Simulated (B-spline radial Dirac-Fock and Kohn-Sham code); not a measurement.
# M4 emission of Rn⁺

System: radon as Rn⁺ in the configuration [Xe] 4f14 5d10 6s2 6p5.

Input of the calculation (task.json; shells as n, l, electrons):

```json
{"items": [{
  "Z": 86,
  "q": 1,
  "cfg": [[1, 0, 2], [2, 0, 2], [2, 1, 6], [3, 0, 2], [3, 1, 6], [3, 2, 10], [4, 0, 2], [4, 1, 6], [4, 2, 10], [4, 3, 14], [5, 0, 2], [5, 1, 6], [5, 2, 10], [6, 0, 2], [6, 1, 5]],
  "A": 222,
  "rrms": 5.6915,
  "do": ["binding", "quiet", "decay"],
  "holes": ["K", "L1", "L2", "L3", "M1", "M2", "M3", "M4", "M5", "N1", "N2", "N3", "N4", "N5", "N6", "N7"]
}]}
```

Launch: `python xray_run.py task.json out`

Method: independent-particle rates on relativistic LDA orbitals of the hole state (multipoles up to L = 3, Coulomb Auger matrix elements, transition energies from Dirac-Fock). Computed with a radial atomic solver.

```
 line  multipole  energy (eV)  rate (s⁻¹)  share (%)
  Mζ2         E1       2059.8    6.82e+12       3.95
M4-N3         E1       2217.1    6.67e+11      0.387
   Mβ         E1       2784.7    1.63e+14       94.6
M4-O2         E1       2852.8    1.43e+12      0.829
M4-O3         E1            –    1.39e+11     0.0806
M4-P2         E1       3008.5    1.73e+11      0.100
```

The listed lines hold 100.0 % of the radiative rate. A dash stands for an energy that rests on an unreliable hole state. The radiative width is 0.114 eV in the length form and 0.114 eV in the velocity form; the two differ because the transition energies are not eigenvalue differences of the potential that gave the orbitals.
